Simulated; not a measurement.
Steps of a relaxation of C6H4BF7O2 (`C[B-]1(F)OC(C(F)(F)F)=CC(C(F)(F)F)=[O+]1`) with RKS PBE0-D4/def2-TZVP.

```sh
$ dft run in.yaml --threads 11 --pin off --events-out ev --progress --plain --max-ram 174080MiB --backend cuda --devices 0, --max-vram 75GiB
```

```yaml
crystal:
  periodic: [false, false, false]
  atoms:
    - {symbol: C, position_ang: [-0.347051, -0.008980, 2.879705]}
    - {symbol: B, position_ang: [0.415226, 0.242027, 1.516989]}
    - {symbol: F, position_ang: [1.686779, 0.766268, 1.551228]}
    - {symbol: O, position_ang: [-0.408197, 1.210997, 0.595963]}
    - {symbol: C, position_ang: [-0.387849, 1.098374, -0.678845]}
    - {symbol: C, position_ang: [-1.031465, 2.276652, -1.426566]}
    - {symbol: F, position_ang: [-0.388073, 3.416516, -1.127185]}
    - {symbol: F, position_ang: [-0.977256, 2.089913, -2.760998]}
    - {symbol: F, position_ang: [-2.320146, 2.399181, -1.063281]}
    - {symbol: C, position_ang: [0.118428, -0.011556, -1.367256]}
    - {symbol: C, position_ang: [0.513769, -1.099490, -0.578410]}
    - {symbol: C, position_ang: [0.907983, -2.443394, -1.210985]}
    - {symbol: F, position_ang: [0.064834, -3.406361, -0.799477]}
    - {symbol: F, position_ang: [2.155773, -2.775686, -0.843041]}
    - {symbol: F, position_ang: [0.859803, -2.376794, -2.556988]}
    - {symbol: O, position_ang: [0.538951, -1.093644, 0.701283]}
    - {symbol: H, position_ang: [0.224960, -0.712517, 3.518204]}
    - {symbol: H, position_ang: [-1.361055, -0.432548, 2.732746]}
    - {symbol: H, position_ang: [-0.454635, 0.940540, 3.442456]}
    - {symbol: H, position_ang: [0.097622, -0.069998, -2.459341]}
basis:
  gaussian: {orbitals: def2-TZVP}
hamiltonian: {xc: pbe0, dispersion: d4}
relax: {f_tol: 0.005, max_steps: 150}
```

Positions (Å) and forces (eV/Å) along the path, 7 of 14 steps:

```xyz
20
step=1 energy=-30061.5654 eV
C    -0.347   -0.009    2.880   -0.088   -0.024    0.239
B     0.415    0.242    1.517    0.156    0.059   -0.132
F     1.687    0.766    1.551   -0.466   -0.192   -0.005
O    -0.408    1.211    0.596    0.137   -0.225   -1.012
C    -0.388    1.098   -0.679    0.224   -0.460    0.696
C    -1.031    2.277   -1.427   -0.157    0.302   -0.157
F    -0.388    3.417   -1.127   -0.434   -0.693   -0.236
F    -0.977    2.090   -2.761   -0.066    0.177    0.861
F    -2.320    2.399   -1.063    0.792   -0.041   -0.274
C     0.118   -0.012   -1.367   -0.095   -0.034    0.125
C     0.514   -1.099   -0.578   -0.160    0.547    0.649
C     0.908   -2.443   -1.211    0.099   -0.337   -0.127
F     0.065   -3.406   -0.799    0.542    0.559   -0.300
F     2.156   -2.776   -0.843   -0.788    0.170   -0.276
F     0.860   -2.377   -2.557    0.050   -0.104    0.873
O     0.539   -1.094    0.701   -0.036    0.173   -1.032
H     0.225   -0.713    3.518   -0.268    0.332   -0.295
H    -1.361   -0.433    2.733    0.478    0.199    0.057
H    -0.455    0.941    3.442    0.052   -0.446   -0.259
H     0.098   -0.070   -2.459    0.029    0.039    0.606
20
step=3 energy=-30061.6777 eV
C    -0.343   -0.008    2.858   -0.002    0.000    0.009
B     0.409    0.239    1.501   -0.014   -0.008   -0.062
F     1.670    0.759    1.536    0.007    0.003    0.009
O    -0.408    1.196    0.585    0.020   -0.030    0.031
C    -0.381    1.082   -0.671   -0.006    0.003    0.004
C    -1.024    2.254   -1.414   -0.008    0.008   -0.019
F    -0.391    3.382   -1.118    0.009    0.014    0.006
F    -0.971    2.076   -2.732    0.000    0.000    0.002
F    -2.298    2.374   -1.057   -0.012   -0.003    0.006
C     0.123   -0.009   -1.356    0.001   -0.001   -0.011
C     0.508   -1.083   -0.572    0.011   -0.001    0.005
C     0.897   -2.421   -1.201   -0.001   -0.013   -0.018
F     0.062   -3.372   -0.796   -0.012   -0.010    0.007
F     2.129   -2.753   -0.837    0.013    0.000    0.006
F     0.853   -2.360   -2.530    0.001    0.000    0.002
O     0.529   -1.083    0.689   -0.011    0.037    0.025
H     0.222   -0.701    3.486    0.004   -0.004    0.003
H    -1.342   -0.426    2.714   -0.005   -0.002    0.000
H    -0.448    0.928    3.412    0.000    0.006    0.003
H     0.112   -0.063   -2.431    0.005    0.002   -0.007
20
step=5 energy=-30061.6779 eV
C    -0.343   -0.008    2.857    0.001    0.001    0.000
B     0.408    0.238    1.498   -0.008   -0.003    0.002
F     1.670    0.758    1.535    0.008    0.003    0.000
O    -0.408    1.193    0.584   -0.003    0.002   -0.002
C    -0.380    1.083   -0.672   -0.002   -0.001   -0.003
C    -1.026    2.255   -1.413    0.002   -0.002    0.005
F    -0.395    3.384   -1.114   -0.002   -0.001    0.000
F    -0.973    2.080   -2.732    0.000    0.000   -0.001
F    -2.300    2.371   -1.055    0.003   -0.001   -0.001
C     0.128   -0.007   -1.358    0.002    0.001    0.002
C     0.509   -1.082   -0.574    0.002    0.001   -0.003
C     0.897   -2.423   -1.200   -0.001    0.003    0.004
F     0.059   -3.371   -0.794    0.000    0.001    0.000
F     2.127   -2.757   -0.833   -0.003    0.000   -0.001
F     0.854   -2.364   -2.529    0.001    0.000    0.000
O     0.527   -1.082    0.688   -0.001   -0.004   -0.002
H     0.224   -0.701    3.485    0.000    0.001   -0.001
H    -1.343   -0.426    2.715    0.001    0.000    0.001
H    -0.446    0.929    3.411    0.000   -0.001   -0.001
H     0.120   -0.059   -2.433    0.000    0.000    0.001
20
step=9 energy=-30061.6780 eV
C    -0.337   -0.006    2.860    0.000    0.000    0.000
B     0.405    0.237    1.497    0.004    0.001   -0.001
F     1.668    0.757    1.526   -0.006   -0.002   -0.001
O    -0.415    1.190    0.584    0.004   -0.001    0.002
C    -0.379    1.083   -0.673   -0.002   -0.001    0.002
C    -1.029    2.253   -1.414    0.000    0.003   -0.004
F    -0.414    3.386   -1.102   -0.001   -0.002    0.000
F    -0.961    2.085   -2.732    0.000    0.001    0.002
F    -2.308    2.352   -1.068    0.001    0.000   -0.001
C     0.137   -0.003   -1.358   -0.002   -0.001    0.000
C     0.510   -1.081   -0.574    0.001    0.000    0.002
C     0.893   -2.424   -1.200    0.001   -0.003   -0.003
F     0.041   -3.364   -0.808    0.001    0.001   -0.001
F     2.116   -2.771   -0.820   -0.002    0.001    0.001
F     0.866   -2.360   -2.529    0.000    0.000    0.002
O     0.519   -1.084    0.688    0.001    0.004    0.001
H     0.233   -0.697    3.486    0.000    0.000    0.000
H    -1.338   -0.423    2.726    0.000    0.000    0.000
H    -0.437    0.932    3.412    0.000    0.000    0.000
H     0.137   -0.053   -2.433   -0.001    0.000    0.000
20
step=11 energy=-30061.6781 eV
C    -0.334   -0.004    2.861   -0.001    0.000    0.001
B     0.406    0.237    1.496   -0.003   -0.001    0.001
F     1.668    0.757    1.522    0.003    0.002    0.002
O    -0.416    1.189    0.584    0.002    0.001   -0.004
C    -0.380    1.082   -0.672   -0.002    0.000    0.000
C    -1.030    2.252   -1.414    0.000    0.003    0.001
F    -0.423    3.388   -1.094   -0.003   -0.004   -0.002
F    -0.951    2.089   -2.733    0.000    0.001    0.004
F    -2.312    2.343   -1.078    0.004   -0.001   -0.001
C     0.136   -0.004   -1.358    0.002    0.001    0.000
C     0.510   -1.082   -0.574   -0.004   -0.003    0.001
C     0.892   -2.424   -1.201    0.003   -0.002    0.001
F     0.032   -3.362   -0.817    0.002    0.003   -0.001
F     2.110   -2.777   -0.812   -0.005    0.000   -0.002
F     0.876   -2.356   -2.530    0.000   -0.001    0.004
O     0.519   -1.084    0.688    0.002    0.001   -0.004
H     0.237   -0.695    3.487    0.000    0.000    0.000
H    -1.335   -0.422    2.729    0.000    0.000    0.000
H    -0.433    0.934    3.413    0.000    0.000    0.000
H     0.137   -0.053   -2.433   -0.001    0.000    0.000
20
step=12 energy=-30061.6781 eV
C    -0.332   -0.004    2.861    0.000    0.001   -0.001
B     0.408    0.238    1.496   -0.003   -0.001    0.004
F     1.671    0.758    1.522    0.000    0.000    0.000
O    -0.414    1.190    0.584    0.002    0.001   -0.001
C    -0.379    1.083   -0.672   -0.003   -0.001   -0.001
C    -1.031    2.252   -1.414    0.001    0.003    0.001
F    -0.431    3.389   -1.087   -0.004   -0.005   -0.002
F    -0.944    2.093   -2.733   -0.001    0.001    0.003
F    -2.315    2.336   -1.084    0.006   -0.001   -0.001
C     0.135   -0.004   -1.358   -0.003   -0.001    0.000
C     0.509   -1.082   -0.574    0.007    0.002    0.000
C     0.891   -2.424   -1.200    0.000   -0.002    0.002
F     0.025   -3.360   -0.824    0.003    0.003   -0.001
F     2.105   -2.783   -0.805   -0.007    0.001   -0.002
F     0.883   -2.354   -2.529    0.001   -0.001    0.003
O     0.520   -1.084    0.688   -0.001    0.000   -0.003
H     0.239   -0.694    3.487    0.000    0.000   -0.001
H    -1.333   -0.421    2.729    0.000    0.000    0.000
H    -0.431    0.935    3.412    0.000    0.000    0.000
H     0.134   -0.054   -2.433    0.001    0.000    0.000
20
step=14 energy=-30061.6781 eV
C    -0.332   -0.003    2.861    0.000    0.000   -0.001
B     0.410    0.239    1.496    0.001    0.001    0.000
F     1.672    0.759    1.524   -0.001    0.000    0.000
O    -0.411    1.191    0.584   -0.001    0.000    0.000
C    -0.378    1.083   -0.673    0.000    0.000    0.000
C    -1.032    2.251   -1.414    0.000    0.002    0.000
F    -0.437    3.390   -1.084   -0.001   -0.002   -0.001
F    -0.942    2.095   -2.732    0.000    0.000    0.002
F    -2.317    2.330   -1.086    0.002    0.000   -0.001
C     0.135   -0.004   -1.358    0.001    0.000    0.000
C     0.511   -1.081   -0.574    0.000    0.000    0.000
C     0.890   -2.424   -1.200    0.001   -0.001    0.001
F     0.020   -3.357   -0.827    0.001    0.002   -0.001
F     2.101   -2.788   -0.802   -0.002    0.000   -0.001
F     0.886   -2.354   -2.529    0.000    0.000    0.002
O     0.523   -1.083    0.688   -0.001    0.000    0.000
H     0.239   -0.694    3.486    0.000    0.000    0.000
H    -1.333   -0.421    2.727    0.000    0.000    0.000
H    -0.431    0.935    3.412    0.000    0.000    0.000
H     0.134   -0.054   -2.433   -0.001    0.000    0.000
```

It took 41 s on 11 threads of an AMD EPYC 7R13 on a shared host and a whole NVIDIA H100 80 GB, with 1.4 GiB of host memory at the peak.
